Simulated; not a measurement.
All-electron atom: the polonium ion Po2+ in [Xe] 4f14 5d8 6s2 6p2 6d2 (not the ground configuration).

Calculated with a radial shooting solver on a logarithmic mesh with Libxc functionals: Dirac Kohn-Sham, BLYP, spin-unpolarised, spherical densities, finite nucleus; open shells are shared between the two j in proportion to 2j + 1; Fermi nuclear charge, rms radius 5.5628 fm.

Energy parts (hartree):
total: -22237.0247
kinetic: 26094.7353
electron-nucleus: -56339.9594
Hartree: 8414.7524
exchange-correlation: -406.5531

Orbitals (lengths in bohr, moments of r in powers of bohr; <r^-3> diverges for s and p1/2; r(max) is where P^2 peaks):
| orbital | occ. | eigenvalue (hartree) | <r> | <r^-3> | r(max) | <1/r> |
|---|---|---|---|---|---|---|
| 1s1/2 | 2 | -3420.684 | 0.01554 | - | 0.009479 | 105.1 |
| 2s1/2 | 2 | -618.0213 | 0.06468 | - | 0.05548 | 26.12 |
| 2p1/2 | 2 | -594.4535 | 0.05291 | - | 0.04040 | 26.08 |
| 2p3/2 | 4 | -504.1692 | 0.06208 | 25480 | 0.04835 | 20.52 |
| 3s1/2 | 2 | -151.0219 | 0.1681 | - | 0.1562 | 9.569 |
| 3p1/2 | 2 | -140.2843 | 0.1587 | - | 0.1452 | 9.484 |
| 3p3/2 | 4 | -119.9998 | 0.1754 | 6078 | 0.1612 | 8.026 |
| 3d3/2 | 4 | -102.3388 | 0.1521 | 1070 | 0.1249 | 7.928 |
| 3d5/2 | 6 | -98.05418 | 0.1571 | 863.9 | 0.1293 | 7.609 |
| 4s1/2 | 2 | -36.16667 | 0.3700 | - | 0.3501 | 4.075 |
| 4p1/2 | 2 | -31.46253 | 0.3703 | - | 0.3471 | 3.967 |
| 4p3/2 | 4 | -26.42725 | 0.4052 | 1517 | 0.3793 | 3.463 |
| 4d3/2 | 4 | -18.75836 | 0.4078 | 244.3 | 0.3695 | 3.270 |
| 4d5/2 | 6 | -17.81844 | 0.4188 | 192.4 | 0.3792 | 3.158 |
| 4f5/2 | 6 | -7.84129 | 0.4255 | 43.61 | 0.3323 | 2.839 |
| 5s1/2 | 2 | -7.62154 | 0.8053 | - | 0.7524 | 1.730 |
| 4f7/2 | 8 | -7.62108 | 0.4315 | 41.23 | 0.3367 | 2.796 |
| 5p1/2 | 2 | -5.94890 | 0.8516 | - | 0.7840 | 1.615 |
| 5p3/2 | 4 | -4.92429 | 0.9345 | 306.5 | 0.8575 | 1.435 |
| 5d3/2 | 3.2 | -2.52012 | 1.106 | 36.85 | 0.9668 | 1.189 |
| 5d5/2 | 4.8 | -2.38097 | 1.138 | 28.62 | 0.9936 | 1.150 |
| 6s1/2 | 2 | -1.56715 | 1.845 | - | 1.683 | 0.7089 |
| 6p1/2 | 0.666667 | -1.12953 | 2.094 | - | 1.876 | 0.6187 |
| 6p3/2 | 1.33333 | -0.97142 | 2.309 | 46.89 | 2.069 | 0.5541 |
| 7s1/2 | 0 | -0.47879 | 4.116 | - | 3.843 | 0.3100 |
| 6d3/2 | 0.8 | -0.47345 | 3.288 | 3.718 | 2.852 | 0.3842 |
| 6d5/2 | 1.2 | -0.45940 | 3.375 | 2.916 | 2.934 | 0.3739 |
| 5f5/2 | 0 | -0.34376 | 2.649 | 1.180 | 1.858 | 0.5038 |
| 5f7/2 | 0 | -0.33835 | 2.701 | 1.087 | 1.903 | 0.4931 |

The highest occupied level is 6d5/2 at -12.501 eV. The configuration is held as typed, so some empty levels lie below it. Summed over all electrons, <r^2> = 69.64 bohr^2, which gives a Langevin (diamagnetic) susceptibility term of -55.2 x 10^-6 cm^3/mol. The electron density at the nucleus is 3.218e+06 e/bohr^3.

Cost: the calculation behind this took 0.28 s (wall time) on one thread (processor not recorded).
